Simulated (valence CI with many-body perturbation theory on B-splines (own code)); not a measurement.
E1 line list for Cm91+

Calculated by valence CI with perturbative core correlation (CI+MBPT): three valence electrons over a frozen Dirac-Fock core [He], a basis of 11 s, 11 p, 10 d, 8 f, 5 g, 2 h functions for each j, with the one-electron correlation potential Σ1 (screened to all orders), the two-electron term Σ2, the three-electron term Σ3, Breit, model QED; selected single and double excitations, second order for the rest, scaled by the run's own slope (own B-spline code, finite nucleus).

No measured spectrum was set against this ion. As an estimate, large intervals hold to a few tenths of a per cent, small ones and those within an open d or f shell to about a per cent.

Lines 101 to 150 of 558 in falling wavelength, among levels below 255180 × 10³ cm⁻¹, chosen from the strongest by gf and those to the six lowest levels. Wavelengths and rates use the calculated energies. Electric multipoles are in the length gauge, E1 and E2 with the static RPA response of the core. Weak lines are less certain than strong ones. Lines between different terms over intervals too small for the method are left out, as are lines whose strength nearly cancels. The highest levels of a list are the least certain.

Levels are named by their leading jj configuration (3d3/2^4 stands for four electrons in 3d with j = 3/2), which in mixed levels can hold well under half, so a name can repeat and another be missing. Letters in brackets count levels of one name in rising energy.

| λ vac (Å) | Upper | Lower | A (s⁻¹) | S (a.u.) |
| --- | --- | --- | --- | --- |
| 7.867 | (2s 2p1/2 3d3/2) J=3/2 [a] | (2s 2p1/2 3p1/2) J=1/2 [a] | 1.40e+13 | 1.34e-02 |
| 7.862 | (2p1/2 2p3/2 3d3/2) J=3/2 [a] | (2p1/2 2p3/2 3p1/2) J=3/2 [a] | 5.52e+12 | 5.30e-03 |
| 7.857 | (2s 2p3/2 3d3/2) J=1/2 [a] | (2s 2p3/2 3p1/2) J=3/2 [a] | 1.50e+13 | 7.17e-03 |
| 7.847 | (2p1/2 2p3/2 3d3/2) J=7/2 | (2p1/2 2p3/2 3p1/2) J=5/2 | 1.48e+13 | 2.82e-02 |
| 7.846 | (2s 2p1/2 3d3/2) J=5/2 | (2s 2p1/2 3p1/2) J=3/2 | 1.46e+13 | 2.08e-02 |
| 7.838 | (2p1/2 2p3/2 3d3/2) J=3/2 [a] | (2p1/2 2p3/2 3p1/2) J=1/2 | 8.22e+12 | 7.81e-03 |
| 7.827 | (2s 2p3/2 3d3/2) J=1/2 [b] | (2s 2p3/2 3p1/2) J=1/2 | 1.25e+13 | 5.93e-03 |
| 7.823 | (2p1/2 2p3/2 3p3/2) J=1/2 [a] | (2p1/2 2p3/2 3s) J=1/2 | 1.33e+13 | 6.27e-03 |
| 7.818 | (2s 2p3/2 3p3/2) J=3/2 [a] | (2s 2p3/2 3s) J=3/2 [a] | 1.70e+13 | 1.60e-02 |
| 7.815 | (2s 2p1/2 3d5/2) J=3/2 | (2p1/2^2 3s) J=1/2 | 7.33e+12 | 6.91e-03 |
| 7.813 | (2s 2p1/2 3p3/2) J=3/2 [b] | (2s 2p1/2 3s) J=1/2 [b] | 1.14e+13 | 1.08e-02 |
| 7.807 | (2p1/2 2p3/2 3p3/2) J=7/2 | (2p1/2 2p3/2 3s) J=5/2 | 1.86e+13 | 3.50e-02 |
| 7.793 | (2s 2p1/2 3p3/2) J=1/2 | (2s 2p1/2 3s) J=1/2 [b] | 1.75e+13 | 8.17e-03 |
| 7.777 | (2p1/2 2p3/2 3d3/2) J=1/2 [a] | (2p1/2 2p3/2 3p1/2) J=1/2 | 1.35e+13 | 6.25e-03 |
| 7.774 | (2p1/2 2p3/2 3p3/2) J=5/2 [a] | (2p1/2 2p3/2 3s) J=3/2 [a] | 2.09e+13 | 2.90e-02 |
| 7.761 | (2s 2p3/2 3p3/2) J=5/2 [b] | (2s 2p3/2 3s) J=3/2 [b] | 2.04e+13 | 2.82e-02 |
| 7.747 | (2p1/2 2p3/2 3d3/2) J=5/2 [b] | (2p1/2 2p3/2 3p1/2) J=5/2 | 4.86e+12 | 6.69e-03 |
| 7.746 | (2s 2p1/2 3d3/2) J=3/2 [b] | (2s 2p1/2 3p1/2) J=3/2 | 6.48e+12 | 5.95e-03 |
| 7.694 | (2s 2p3/2 3p3/2) J=7/2 | (2s 2p3/2 3s) J=5/2 | 2.27e+13 | 4.08e-02 |
| 7.687 | (2s 2p3/2 3p3/2) J=5/2 [a] | (2s 2p3/2 3s) J=3/2 [a] | 9.57e+12 | 1.29e-02 |
| 7.685 | (2p1/2 2p3/2 3p3/2) J=3/2 [b] | (2p1/2 2p3/2 3s) J=3/2 [b] | 6.91e+12 | 6.19e-03 |
| 7.671 | (2s 2p3/2 3d5/2) J=7/2 [a] | (2p1/2 2p3/2 3s) J=5/2 | 2.90e+12 | 5.17e-03 |
| 7.651 | (2s 2p3/2 3p3/2) J=1/2 [a] | (2s 2p3/2 3s) J=3/2 [a] | 1.92e+13 | 8.49e-03 |
| 7.628 | (2s 2p3/2 3p3/2) J=3/2 [b] | (2s 2p3/2 3s) J=3/2 [b] | 1.05e+13 | 9.20e-03 |
| 7.619 | (2p1/2 2p3/2 3p3/2) J=5/2 [b] | (2p1/2 2p3/2 3s) J=3/2 [b] | 1.02e+13 | 1.33e-02 |
| 7.617 | (2s 2p1/2 3p3/2) J=3/2 [a] | (2s 2p1/2 3s) J=1/2 [a] | 2.14e+13 | 1.87e-02 |
| 7.616 | (2p1/2^2 3p3/2) J=3/2 | (2p1/2^2 3s) J=1/2 | 1.54e+13 | 1.34e-02 |
| 7.611 | (2s^2 3p3/2) J=3/2 | (2s^2 3s) J=1/2 | 2.35e+13 | 2.04e-02 |
| 7.608 | (2s 2p1/2 3p3/2) J=5/2 | (2s 2p1/2 3s) J=3/2 | 2.31e+13 | 3.01e-02 |
| 7.583 | (2s 2p3/2 3d5/2) J=3/2 [a] | (2p1/2 2p3/2 3s) J=1/2 | 5.16e+12 | 4.44e-03 |
| 7.565 | (2s 2p1/2 3p3/2) J=3/2 [b] | (2s 2p1/2 3s) J=3/2 | 1.08e+13 | 9.21e-03 |
| 7.564 | (2s 2p3/2 3p3/2) J=3/2 [b] | (2s 2p3/2 3s) J=1/2 | 1.33e+13 | 1.13e-02 |
| 7.563 | (2p1/2 2p3/2 3p3/2) J=5/2 [b] | (2p1/2 2p3/2 3s) J=5/2 | 1.05e+13 | 1.34e-02 |
| 7.531 | (2s 2p3/2 3p3/2) J=1/2 [b] | (2s 2p3/2 3s) J=1/2 | 1.91e+13 | 8.04e-03 |
| 7.491 | (2s 2p3/2 3p3/2) J=5/2 [a] | (2s 2p3/2 3s) J=5/2 | 1.31e+13 | 1.64e-02 |
| 7.431 | (2p1/2 2p3/2 3p3/2) J=1/2 [b] | (2p1/2 2p3/2 3s) J=3/2 [b] | 1.52e+13 | 6.15e-03 |
| 5.199 | (2s 2p1/2 5s) J=3/2 | (2s 2p1/2 4p3/2) J=5/2 | 3.66e+13 | 1.02e-02 |
| 5.193 | (2p1/2^2 5p1/2) J=1/2 | (2p1/2^2 4d3/2) J=3/2 | 4.18e+13 | 5.78e-03 |
| 5.191 | (2s 2p1/2 5p1/2) J=3/2 | (2s 2p1/2 4d3/2) J=5/2 | 2.77e+13 | 7.66e-03 |
| 5.191 | (2s 2p1/2 5s) J=3/2 | (2s 2p1/2 4p3/2) J=3/2 [b] | 1.38e+13 | 3.80e-03 |
| 5.191 | (2s 2p1/2 5p1/2) J=1/2 [a] | (2s 2p1/2 4d3/2) J=3/2 [a] | 4.17e+13 | 5.75e-03 |
| 5.190 | (2s^2 5p1/2) J=1/2 | (2s^2 4d3/2) J=3/2 | 4.21e+13 | 5.81e-03 |
| 5.188 | (2p1/2^2 5s) J=1/2 | (2p1/2^2 4p3/2) J=3/2 | 8.06e+13 | 1.11e-02 |
| 5.186 | (2s 2p1/2 5p1/2) J=1/2 [b] | (2s 2p1/2 4d3/2) J=3/2 [b] | 2.30e+13 | 3.17e-03 |
| 5.182 | (2s 2p1/2 5s) J=1/2 [a] | (2s 2p1/2 4p3/2) J=3/2 [a] | 7.81e+13 | 1.07e-02 |
| 5.177 | (2s 2p1/2 5s) J=1/2 [b] | (2s 2p1/2 4p3/2) J=1/2 | 3.35e+13 | 4.59e-03 |
| 5.176 | (2s 2p1/2 5s) J=1/2 [b] | (2s 2p1/2 4p3/2) J=3/2 [b] | 3.71e+13 | 5.08e-03 |
| 5.174 | (2s^2 5s) J=1/2 | (2s^2 4p3/2) J=3/2 | 7.42e+13 | 1.01e-02 |
| 5.170 | (2s 2p1/2 5s) J=3/2 | (2p1/2 2p3/2 3d5/2) J=5/2 [a] | 1.60e+13 | 4.37e-03 |
| 4.869 | (2s 2p1/2 5p3/2) J=3/2 [b] | (2s 2p1/2 4d5/2) J=5/2 [b] | 1.63e+13 | 3.70e-03 |

Run time: the run behind this took 73 s (wall time) on one thread of Arm Neoverse V2. The host was shared, so the time is rough.
